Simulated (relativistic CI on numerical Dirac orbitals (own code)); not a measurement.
Line list: Forbidden lines, Np⁶⁺

These numbers are calculated, not measured: Dirac-Coulomb-Breit CI, separate exchange-only KLI orbitals for each configuration, a model potential for QED, unscaled Slater integrals (own radial code, finite nucleus).

CI space (outside the closed core [Xe] 4f14 5d10): 5f 6s2 6p6, 5f2 6s2 6p5, 6s2 6p6 6d, 5f 6s2 6p5 6d, 6s2 6p6 7s, 6s2 6p6 5g, 6s2 6p6 7p, 5f 6s2 6p5 6f, 5f 6s 6p6 6d, 5f 6s2 6p5 7s, 6s2 6p6 7d, 6s2 6p6 6f, 6s2 6p6 8s, 5f 6s2 6p5 6g, 5f2 6s 6p6, 5f 6s2 6p5 7p, 6s2 6p6 8p, 6s2 6p6 7f, 5f 6s 6p6 6f, 6s 6p6 6d2, 6s2 6p6 9s, 6s2 6p6 6g, 5f 6s2 6p5 7d, 5f3 6p6, 5f4 6p5, 5f3 6p5 6d. Double excitations out of closed p, d and f shells are left out; levels of such configurations are missing from the list, as are those of other unlisted configurations, and high levels can miss mixing partners.

```csv
λ vac (Å),Lower,Upper,Type,A (s⁻¹),log gf
846.28,5f 6s2 6p6 2F°_5/2 [1],5f2 6s2 6p5 2H°_9/2 [31],E2,1.83e+03,-5.71
872.01,5f 6s2 6p6 2F°_5/2 [1],5f2 6s2 6p5 2F°_5/2 [29],E2,2.14e+03,-5.83
883.76,5f 6s2 6p6 2F°_5/2 [1],5f2 6s2 6p5 2P°_3/2 [27],E2,2.40e+02,-6.95
898.45,5f 6s2 6p6 2F°_5/2 [1],5f2 6s2 6p5 2G°_9/2 [25],E2,3.06e+01,-7.43
914.49,5f 6s2 6p6 2F°_7/2 [2],5f2 6s2 6p5 2H°_9/2 [31],E2,6.96e+02,-6.06
928.67,5f 6s2 6p6 2F°_5/2 [1],5f2 6s2 6p5 2G°_7/2 [23],E2,1.47e+03,-5.82
930.46,5f 6s2 6p6 2F°_5/2 [1],5f2 6s2 6p5 4G°_9/2 [22],E2,2.37e+02,-6.51
944.60,5f 6s2 6p6 2F°_7/2 [2],5f2 6s2 6p5 2F°_5/2 [29],E2,2.86e+02,-6.64
945.55,5f 6s2 6p6 2F°_5/2 [1],5f2 6s2 6p5 2D°_3/2 [20],E2,5.30e+02,-6.55
958.24,5f 6s2 6p6 2F°_5/2 [1],5f2 6s2 6p5 2G°_7/2 [18],E2,1.24e+02,-6.86
975.71,5f 6s2 6p6 2F°_7/2 [2],5f2 6s2 6p5 2G°_9/2 [25],E2,1.40e+01,-7.70
975.96,5f 6s2 6p6 2F°_5/2 [1],5f2 6s2 6p5 4F°_9/2 [17],E2,4.16e+01,-7.23
1000.6,5f 6s2 6p6 2F°_7/2 [2],5f2 6s2 6p5 4P°_5/2 [24],E2,4.14e+01,-7.43
1007.1,5f 6s2 6p6 2F°_5/2 [1],5f2 6s2 6p5 4F°_7/2 [16],E2,7.23e+01,-7.06
1013.6,5f 6s2 6p6 2F°_7/2 [2],5f2 6s2 6p5 4G°_9/2 [22],E2,4.81e+01,-7.13
1021.5,5f 6s2 6p6 2F°_5/2 [1],5f2 6s2 6p5 2F°_5/2 [14],E2,2.79e+01,-7.58
1025.7,5f 6s2 6p6 2F°_7/2 [2],5f2 6s2 6p5 2H°_11/2 [21],E2,1.71e+02,-6.49
1054.2,5f 6s2 6p6 2F°_5/2 [1],5f2 6s2 6p5 4D°_7/2 [12],E2,6.47e+01,-7.06
1163.8,5f 6s2 6p6 2F°_7/2 [2],5f2 6s2 6p5 2H°_9/2 [11],E2,1.35e+01,-7.56
3368.3,5f2 6s2 6p5 4G°_5/2 [3],5f2 6s2 6p5 2G°_7/2 [23],M1,4.15e+01,-6.25
4693.3,5f2 6s2 6p5 4G°_5/2 [3],5f2 6s2 6p5 4F°_7/2 [16],M1,1.27e+01,-6.48
4720.1,5f2 6s2 6p5 4G°_7/2 [4],5f2 6s2 6p5 2G°_7/2 [18],M1,1.08e+01,-6.54
4982.1,5f2 6s2 6p5 4F°_5/2 [8],5f2 6s2 6p5 2P°_3/2 [27],M1,2.43e+01,-6.44
5384.3,5f2 6s2 6p5 4G°_11/2 [13],5f2 6s2 6p5 4G°_11/2 [28],M1,1.41e+01,-6.13
6462.4,5f2 6s2 6p5 4G°_11/2 [13],5f2 6s2 6p5 4H°_13/2 [26],M1,1.58e+01,-5.86
6608.2,5f2 6s2 6p5 4G°_9/2 [5],5f2 6s2 6p5 4H°_11/2 [19],M1,1.08e+01,-6.07
6999.1,5f2 6s2 6p5 2I°_11/2 [6],5f2 6s2 6p5 4H°_11/2 [19],M1,1.01e+01,-6.05
11346.2,5f 6s2 6p6 2F°_5/2 [1],5f 6s2 6p6 2F°_7/2 [2],M1,7.89e+00,-5.91
15483.8,5f2 6s2 6p5 4G°_7/2 [4],5f2 6s2 6p5 4G°_9/2 [5],M1,1.03e+01,-5.43
15552.3,5f2 6s2 6p5 4G°_9/2 [5],5f2 6s2 6p5 4G°_11/2 [13],M1,6.49e+00,-5.55
```

Terms are leading LS components. Brackets give the number of a level in order of energy, since labels repeat. The list gives strong lines, with weight on those to low levels, among the lowest 400 of 3726 levels, so that lines to higher ones, which can be the strongest, are missing. Levels whose partners in the same complex of configurations lie outside the list can be far off, and so can their lines. Rates are taken at the computed energies, electric ones in the length gauge.

At this charge configurations can still be misplaced by up to about 7 % of their energy. Levels and lines within the n = 5 or 6 shells can be off by up to 10 % or somewhat more, and those that change n by about 2 %, since core polarisation is missing. Levels that differ in their count of f electrons can be misplaced by several ten thousand cm⁻¹, since the correlation energy of f electrons is missing or only estimated; rates across such gaps can be off by orders of magnitude.

LS names give the leading component of a level, which can be under half, so a name can repeat, a term be missing and a line seem to break the LS rules.

Run time: the run behind this took 5.9 s of wall time on one thread of Intel Xeon 6975P-C (Granite Rapids). The host was shared, so the time is rough.
